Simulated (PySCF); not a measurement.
Precursor series Zr NH2-OCH3. Gas-phase values, no solvent. One relaxed conformer stands for each flexible species; it need not be the lowest.

The numbers are results of B3LYP-D3(BJ)/def2-TZVP // PBE-D3(BJ)/def2-SVP in PySCF, not measurements. B3LYP has the VWN-RPA correlation part, as in Gaussian. 

```tsv
species	mean distance from the central atom to its bonded neighbours (Å)	HOMO (eV)	coordination number	HOMO–LUMO gap (eV)
1 of 4 NH2 replaced by OCH3 ([Zr(NH2)3(OCH3)])	2.032	-6.48	4	6.19
2 of 4 NH2 replaced by OCH3 ([Zr(NH2)2(OCH3)2])	2.005	-6.41	4	6.06
3 of 4 NH2 replaced by OCH3	1.976	-6.56	4	6.33
4 of 4 NH2 replaced by OCH3 ([Zr(OCH3)4])	1.945	-7.29	4	7.17
```
